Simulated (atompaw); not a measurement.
# Pseudopotential generation for cobalt (Co): PAW (atompaw), LDA (PW92), scalar-relativistic.

- Element: Co
- Generator: atompaw 4.2.0.5
- Type: PAW
- Functional: LDA (PW92)
- Relativity: scalar-relativistic
- Frozen core: [Ne] 3s2
- Valence charge: 15
- Reference configuration: 3p6 3d7 4s1.75 4p0.25
- Partial waves: 4s (bound): rc 2.75 bohr; 4s channel at -0.1 Ry: rc 2.75 bohr; 3p (bound): rc 1.15 bohr; 4p (bound): rc 2.75 bohr; 3d (bound): rc 1.50 bohr; 3d channel at 1.65 Ry: rc 1.50 bohr
- Local potential: vpsmatchnc scheme with l = 3 at 0.5 Ry, radius 2.70 bohr
- Core correction: smooth core density matched at 2.60 bohr
- Augmentation charge: besselshape compensation charge, radius 2.35 bohr; PAW radius 2.75 bohr; waves and projectors: custom rrkj vanderbiltortho

All-electron outer shells of the reference configuration (LDA (PW92), scalar-relativistic, ld1.x):

```csv
shell,level (eV),outermost node (bohr),outermost maximum (bohr)
2p,-769.91,–,0.17
3s,-102.37,0.31,0.67
3p,-66.01,0.28,0.68
3d,-8.94,–,0.66
4s,-5.99,0.96,2.29
4p,-1.64,1.05,3.17
```

Problem. Does the generator finish with these settings?

Solution. Yes, a potential is produced.

Problem. Estimate the cutoffs (Ry, on a coarse ladder) from which the occupation-weighted sum of valence levels, in a spherical-Bessel basis at the reference potential, stays within 10 and 1 mRy of its value at 400 Ry.

Solution. 70 Ry and 120 Ry.

Problem. What does a ghost test show?

Solution. No extra level below or beside the all-electron valence levels (s, p, d, f tested).

Problem. Is the overlap operator S = 1 + Σ q|β⟩⟨β| positive definite (Bessel basis up to 400 Ry)?

Solution. Yes: its lowest eigenvalue is 0.28 (d channel).

Problem. Which valence shell sets the plane-wave cutoff?

Solution. 3p: its level needs 80 Ry to come within 1 mRy, against 50 Ry for 3d.

Timing: the atompaw run behind this took 8.4 s of wall time on one thread (processor not recorded).
